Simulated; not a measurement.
All-electron atom: Np XLIII in [Kr] 4d10 4f5.

Calculated with a radial shooting solver on a logarithmic mesh with Libxc functionals: non-relativistic Kohn-Sham, LDA (Slater exchange, Perdew-Wang correlation), spin-unpolarised, spherical densities, point nucleus; relativity is left out, which matters for an element this heavy.

Energy parts (eV):
total: -687809.23
kinetic: 687676.23
electron-nucleus: -1539697.43
Hartree: 174039.20
exchange-correlation: -9827.24

Orbitals (lengths in bohr, moments of r in powers of bohr):
| orbital | occ. | eigenvalue (eV) | <r> | <r^4> |
|---|---|---|---|---|
| 1s | 2 | -104394.1 | 0.01627 | 3.143e-07 |
| 2s | 2 | -19560.91 | 0.06804 | 0.00004904 |
| 2p | 6 | -18991.71 | 0.05735 | 0.00003036 |
| 3s | 2 | -6190.529 | 0.1682 | 0.001525 |
| 3p | 6 | -5915.007 | 0.1594 | 0.001317 |
| 3d | 10 | -5400.967 | 0.1380 | 0.0008337 |
| 4s | 2 | -2652.652 | 0.3415 | 0.02373 |
| 4p | 6 | -2524.774 | 0.3380 | 0.02349 |
| 4d | 10 | -2290.102 | 0.3275 | 0.02206 |
| 4f | 5 | -1981.089 | 0.3006 | 0.01683 |
| 5s | 0 | -1464.802 | 0.5973 | 0.2107 |
| 5p | 0 | -1403.962 | 0.6015 | 0.2201 |

The highest occupied level is 4f at -1981.1 eV. For comparison, the ionisation energy in NIST's Atomic Spectra Database is 1990 eV (theoretical). In exact Kohn-Sham theory the highest level is minus the ionisation energy; the functional's error, spin-orbit coupling or QED terms that a run lacks, the filling of open shells and the uncertainty of a tabulated value can all part the two.

Beside tabulated values, note that spin-unpolarised runs miss the spin-polarisation part of the exchange energy of open shells.

Timing: the calculation behind this took 0.08 s (wall time) on one thread (processor not recorded).
